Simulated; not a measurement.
Reactions of BrClH$_{2}$OSSi (`O[Si](S)(Cl)Br`).

Computed with an electronic-structure code on PBE0-D4/def2-TZVP structures; ΔE is electronic, products minus reactants. CCSD(T)/CBS is the MP2 limit (def2-TZVPP, def2-QZVPP) plus CCSD(T) − MP2 in def2-TZVPP, frozen cores. This one scheme is used for every species, atoms too. For atomizations the MP2-based limit and the directly extrapolated one differ by several kJ/mol either way, and by 10 to 25 for some Ge, Se and Sn compounds, so smaller differences from it don't rank the levels. Open shells (•) are unrestricted, without spin–orbit coupling. Spin–orbit coupling would lower the free atoms: a little for Cl, O, S, Si; clearly for Br. Bonds to Br are less sure, by a few kJ/mol each and by 10 to 20 or more in all where they break to atoms, as the def2 sets lack core-valence functions. Scalar relativity is left out up to krypton. Each species was taken in one conformer, which may not be the lowest.

Question: Order these by ΔE at CCSD(T)/CBS, lowest first. (Best estimate.)
A. `O[Si](S)(Cl)Br` + NH₃ → `N[Si](O)(S)Cl` + HBr
B. `O[Si](S)(Cl)Br` + CH₃OH → `CO[Si](O)(Cl)Br` + H₂S
C. `O[Si](S)(Cl)Br` → Br• + Cl• + 2 H• + O• + S• + Si•
D. `O[Si](S)(Cl)Br` + CH₄ → `C[Si](O)(S)Cl` + HBr
E. `O[Si](S)(Cl)Br` → `[SH]`• + `O[Si](Cl)Br`•
F. `O[Si](S)(Cl)Br` + CH₄ → `C[Si](O)(Cl)Br` + H₂S
G. `O[Si](S)(Cl)Br` + H₂ → `O[SiH](S)Cl` + HBr
H. `O[Si](S)(Cl)Br` + H₂ → `O[SiH](Cl)Br` + H₂S

Answer: B (-0.61 eV), A (+0.25 eV), H (+0.39 eV), F (+0.48 eV), G (+0.77 eV), D (+0.86 eV), E (+4.11 eV), C (+24.81 eV).

Largest T1 diagnostic: 0.012, for Si•.

Wall times of runs on species here (2 to 10 atoms): PBE0-D4/def2-TZVPP single point (15 runs), 0.05 to 9 s each on 2 to 4 threads, plus one NVIDIA H100 GPU for one of the runs; PBE0-D4/def2-TZVP vibrational analysis (13 runs), 0.15 s to 5.1 min each on 2 to 4 threads. They ran on various AMD EPYC and Arm Neoverse processors (where recorded). Some hosts and some GPUs were shared, and the program was a development build.
